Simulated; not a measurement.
Program: an electronic-structure code.

The input (input.yaml):

```yaml
crystal:
  periodic: [false, false, false]
  atoms:
    - { symbol: B, position_ang: [0.032378, 0.003581, 0.084225] }
    - { symbol: F, position_ang: [-0.073728, 0.54263, 1.309415] }
    - { symbol: F, position_ang: [1.171881, 0.21993, -0.564168] }
    - { symbol: F, position_ang: [-1.088833, -0.012825, -0.653857] }
    - { symbol: O, position_ang: [0.128491, -1.690429, 0.509638] }
    - { symbol: H, position_ang: [-0.645574, -2.140586, 0.163719] }
    - { symbol: H, position_ang: [0.117185, -1.775901, 1.465628] }
basis:
  gaussian: { orbitals: def2-SVP }
hamiltonian:
  xc: { name: BHLYP }
neb:
  order_check: false
  images: 2
  f_tol: 0.05
  max_iterations: 8
  climbing: false
  final_atoms:
    - { symbol: B, position: [0.01519098, -0.44384331, -0.49731117] }
    - { symbol: F, position: [0.04922782, -0.08610075, 2.31237168] }
    - { symbol: F, position: [1.10371717, 0.26809068, -0.57158421] }
    - { symbol: F, position: [-1.07915723, -0.01669449, -1.08181309] }
    - { symbol: O, position: [0.04162973, -1.62365932, 0.15413375] }
    - { symbol: H, position: [-0.78905262, -2.09629256, 0.12425951] }
    - { symbol: H, position: [0.30024415, -0.85510025, 1.87454353] }
  initial_path: idpp
```

Command:

```bash
$ dft run input.yaml --threads 1 --pin off --max-ram 2048MiB --backend cpu --events-out ev --progress --plain --runs-dir out
```

Task: What does the program answer?

Result: The input was rejected before any iteration.

```
Error: 7 input errors — fix all and re-run
  1. invalid value for `neb.final_atoms`: atom 0 takes position alone, and under basis.gaussian position_ang alone
  2. invalid value for `neb.final_atoms`: atom 1 takes position alone, and under basis.gaussian position_ang alone
  3. invalid value for `neb.final_atoms`: atom 2 takes position alone, and under basis.gaussian position_ang alone
  4. invalid value for `neb.final_atoms`: atom 3 takes position alone, and under basis.gaussian position_ang alone
  5. invalid value for `neb.final_atoms`: atom 4 takes position alone, and under basis.gaussian position_ang alone
  6. invalid value for `neb.final_atoms`: atom 5 takes position alone, and under basis.gaussian position_ang alone
  7. invalid value for `neb.final_atoms`: atom 6 takes position alone, and under basis.gaussian position_ang alone
```

Run time: the BHLYP/def2-SVP path search behind this (7 atoms in its input) lasted 0.02 s of wall time on one thread of Arm Neoverse V1. The host was shared, and the program was a development build.
